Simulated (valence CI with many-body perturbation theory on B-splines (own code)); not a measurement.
Values are calculated unless marked as measured or tabulated.
# Run record, Mc XIII

The program does CI of the valence electrons with many-body perturbation theory for a frozen closed Dirac-Fock core.

Command, and the settings that its task file holds:

```sh
python run_cv.py task.json out
```

```
atom Mc  Z=115  mass_number=290  rms_radius_fm=6.1036
core [Rn] 5f14 6d1
valence 6d3
avg = 1
basis = S
breit = 1
cap = 10000
capref = 1200
cscale = 1
de = 0.0
dress = 0
eps = 2e-08
extrap = 1
h = 0.27
hh = 1
l2 = 3
lcore = 6
maxit = 60
n2 = 5
natural = 1
nlev = 20
nno = [3, 3, 3, 3, 1]
nroot = 26
nsp = [3, 3, 2, 2, 0]
pt2 = 1
qed = 1
rpa = 1
s1 = 1
s2 = 1
s3 = 1
screen = 1
tol = 2e-05
whole = 1
```

(1) What became of the run, and why?

## Answers

(1) It gave no result: the perturbation theory needs a core of closed shells. The program said: "the core must hold closed shells only".
